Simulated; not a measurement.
Results of a calculation; reference values are marked as such.
Charge is removed step by step from the 4f7/2 level of Lv, starting from [Xe] 4f(5/2: 6, 7/2: 8) 5d10 5f14 6s2 6p6 6d10 7s2 7p4. Level of theory: Dirac Kohn-Sham, PBE, spin-unpolarised, spherical densities, point nucleus; open shells fill j = l - 1/2 first (a radial shooting solver on a logarithmic mesh with Libxc functionals).

removed (e)	E - E(0) (eV)	eigenvalue (eV)	E minus straight line (eV)
0	0.000	-1146.4	0.000
0.1	114.89	-1151.5	-2.349
0.2	230.30	-1156.7	-4.183
0.3	346.22	-1161.8	-5.500
0.4	462.67	-1167.1	-6.297
0.5	579.64	-1172.3	-6.571
0.6	697.13	-1177.6	-6.319
0.7	815.15	-1182.9	-5.538
0.8	933.70	-1188.2	-4.226
0.9	1052.8	-1193.5	-2.381
1	1172.4	-1198.9	0.000

Removing the whole electron costs 1172.4 eV by Delta-SCF, against 1146.4 eV from minus the eigenvalue at the starting occupation. Slater's transition state (half an electron removed) gives 1172.3 eV. Integrating minus the eigenvalue over the occupation (Janak's theorem) gives 1172.4 eV. The mean slope of the eigenvalue, de/dn, is 52.5 eV per electron.

Cost: 11 timed runs behind this took 0.31 to 0.33 s of wall time each (median 0.32 s), on one thread (processor not recorded).
